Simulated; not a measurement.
Nudged elastic band run: H$_{3}$OSTe, charge +1

The input (input.yaml):

```yaml
crystal:
  periodic: [false, false, false]
  atoms:
    - { symbol: O, position_ang: [-1.19387, 0.359078, -0.586321] }
    - { symbol: S, position_ang: [0.673329, -0.803682, -0.570965] }
    - { symbol: Te, position_ang: [1.297754, -0.960257, 1.616997] }
    - { symbol: H, position_ang: [-1.912217, -0.180001, -0.969187] }
    - { symbol: H, position_ang: [-1.092128, 1.138651, -1.165207] }
    - { symbol: H, position_ang: [2.227134, 0.446211, 1.674672] }
total_charge: 1
basis:
  gaussian: { orbitals: def2-SVP }
hamiltonian:
  xc: b3lyp
  dispersion: d4
neb:
  order_check: false
  images: 7
  f_tol: 0.05
  max_iterations: 50
  final_atoms:
    - { symbol: O, position_ang: [-1.06365561, 0.46363457, -0.48778324] }
    - { symbol: S, position_ang: [1.1899169, -0.63740127, 0.0169448] }
    - { symbol: Te, position_ang: [1.2127854, -1.67231585, 2.06626179] }
    - { symbol: H, position_ang: [-1.61656899, -0.13297971, -1.01878213] }
    - { symbol: H, position_ang: [-1.11429013, 1.31612527, -0.95267339] }
    - { symbol: H, position_ang: [1.39181443, 0.66293699, 0.37602117] }
  initial_path:
    images:
      - { positions_ang: [[-1.19387, 0.359078, -0.586321], [0.673329, -0.803682, -0.570965], [1.297754, -0.960257, 1.616997], [-1.912217, -0.180001, -0.969187], [-1.092128, 1.138651, -1.165207], [2.227134, 0.446211, 1.674672]] }
      - { positions_ang: [[-1.15725571, 0.35261381, -0.55100332], [0.7230612, -0.75985978, -0.51795834], [1.27438387, -0.96481787, 1.67118436], [-1.84594294, -0.18887435, -0.97087378], [-1.05416539, 1.15151145, -1.09604001], [2.05992097, 0.40942673, 1.4646801]] }
      - { positions_ang: [[-1.12064142, 0.34614962, -0.51568565], [0.7727934, -0.71603756, -0.46495168], [1.25101374, -0.96937873, 1.72537172], [-1.77966887, -0.1977477, -0.97256056], [-1.01620279, 1.1643719, -1.02687303], [1.89270794, 0.37264247, 1.2546882]] }
      - { positions_ang: [[-1.08402714, 0.33968543, -0.48036797], [0.8225256, -0.67221534, -0.41194503], [1.22764361, -0.9739396, 1.77955908], [-1.71339481, -0.20662105, -0.97424734], [-0.97824018, 1.17723235, -0.95770604], [1.72549491, 0.3358582, 1.04469631]] }
      - { positions_ang: [[-1.04741285, 0.33322124, -0.4450503], [0.8722578, -0.62839312, -0.35893837], [1.20427348, -0.97850046, 1.83374644], [-1.64712075, -0.21549439, -0.97593413], [-0.94027757, 1.19009281, -0.88853906], [1.55828188, 0.29907393, 0.83470441]] }
      - { positions_ang: [[-1.05147354, 0.36582457, -0.45573353], [0.95167258, -0.63064516, -0.26496758], [1.20640146, -1.15195431, 1.89187528], [-1.63948281, -0.19486572, -0.98664613], [-0.98378071, 1.22160092, -0.90457264], [1.51666502, 0.3900397, 0.7200336]] }
      - { positions_ang: [[-1.05553423, 0.3984279, -0.46641677], [1.03108735, -0.63289719, -0.17099678], [1.20852944, -1.32540816, 1.95000412], [-1.63184487, -0.17423705, -0.99735813], [-1.02728385, 1.25310904, -0.92060622], [1.47504816, 0.48100546, 0.60536279]] }
      - { positions_ang: [[-1.05959492, 0.43103123, -0.47710001], [1.11050213, -0.63514923, -0.07702599], [1.21065742, -1.498862, 2.00813296], [-1.62420693, -0.15360838, -1.00807013], [-1.07078699, 1.28461716, -0.9366398], [1.4334313, 0.57197123, 0.49069198]] }
      - { positions_ang: [[-1.06365561, 0.46363457, -0.48778324], [1.1899169, -0.63740127, 0.0169448], [1.2127854, -1.67231585, 2.06626179], [-1.61656899, -0.13297971, -1.01878213], [-1.11429013, 1.31612527, -0.95267339], [1.39181443, 0.66293699, 0.37602117]] }
```

Command:

```bash
$ dft run input.yaml --threads 1 --pin off --max-ram 2048MiB --backend cpu --events-out ev --progress --plain --runs-dir out
```

Output, in part (warnings, iteration lines, the closing report on the highest movable image, with atoms numbered from 0):

```
NEB end point (image 0): max|allowed force component| = 1.696e-2 eV/Å (the criterion of neb.relax_end_points is 1.000e-2)
NEB end point (image 8): max|allowed force component| = 1.759e-2 eV/Å (the criterion of neb.relax_end_points is 1.000e-2)
NEB iter   1: max|band force component| = 3.237e0 eV/Å  barrier→ = 1.8055 eV  barrier← = 1.7526 eV  Δτ_max = 0.1988 Å  (261 SCF iters)
NEB iter   2: max|band force component| = 7.319e-1 eV/Å  barrier→ = 1.3644 eV  barrier← = 1.3115 eV  Δτ_max = 0.0561 Å  (232 SCF iters)
NEB iter   3: max|band force component| = 9.062e-1 eV/Å  barrier→ = 1.3725 eV  barrier← = 1.3196 eV  CI = image 4  Δτ_max = 0.1082 Å  (230 SCF iters)
NEB iter   4: max|band force component| = 5.263e-1 eV/Å  barrier→ = 1.4775 eV  barrier← = 1.4246 eV  CI = image 4  Δτ_max = 0.0436 Å  (227 SCF iters)
NEB iter   5: max|band force component| = 1.085e-1 eV/Å  barrier→ = 1.4748 eV  barrier← = 1.4218 eV  CI = image 4  Δτ_max = 0.0122 Å  (229 SCF iters)
NEB iter   6: max|band force component| = 6.722e-2 eV/Å  barrier→ = 1.4742 eV  barrier← = 1.4212 eV  CI = image 4  Δτ_max = 0.0089 Å  (208 SCF iters)
NEB iter   7: max|band force component| = 3.847e-2 eV/Å  barrier→ = 1.4739 eV  barrier← = 1.4210 eV  CI = image 4  Δτ_max = 0.0000 Å  (475 SCF iters)
Total energy: -20212.62026164 eV, -742.8000940090 hartree
Atom 0 at    -1.138135     0.392655    -0.511565 Å, force     0.005952    -0.000813     0.004528 eV/Å
Atom 1 at     0.945166    -0.629994    -0.323064 Å, force     0.003861     0.002887     0.008297 eV/Å
Atom 2 at     1.326123    -1.104171     1.970039 Å, force    -0.006656     0.004160    -0.012634 eV/Å
Atom 3 at    -1.746109    -0.182149    -1.011841 Å, force    -0.002159     0.001080     0.001460 eV/Å
Atom 4 at    -1.069966     1.217873    -1.026148 Å, force    -0.003536    -0.003318    -0.003668 eV/Å
Atom 5 at     1.682923     0.305786     0.902567 Å, force     0.002539    -0.003996     0.002016 eV/Å
Dipole moment:    -0.493559     0.370492    -0.627134 e Å
```

The run converged. A vibrational analysis at the climbing image gives one clearly imaginary mode, 1299i cm⁻¹: a first-order saddle point. The orbitals stay closed-shell, which can raise the energy where a bond breaks towards radicals; this wasn't checked here. Limits of this set-up: the dipole of an ion depends on the origin.

Final band (atoms are numbered from 1 in the order of the input):

```csv
image,path coordinate (Å),energy (eV),Te3–H6 (Å),S2–H6 (Å)
0,0.00,0.00,1.69,3.00
1,0.32,0.04,1.67,2.86
2,0.65,0.35,1.65,2.51
3,0.97,0.99,1.67,2.11
4,1.29,1.47,1.80,1.71
5,1.57,1.06,2.06,1.44
6,1.84,0.48,2.38,1.35
7,2.12,0.13,2.70,1.36
8,2.39,0.05,2.89,1.36
```

Run time: 2.3 min on 1 thread of Arm Neoverse V2 (shared host), peak memory 0.14 GiB.
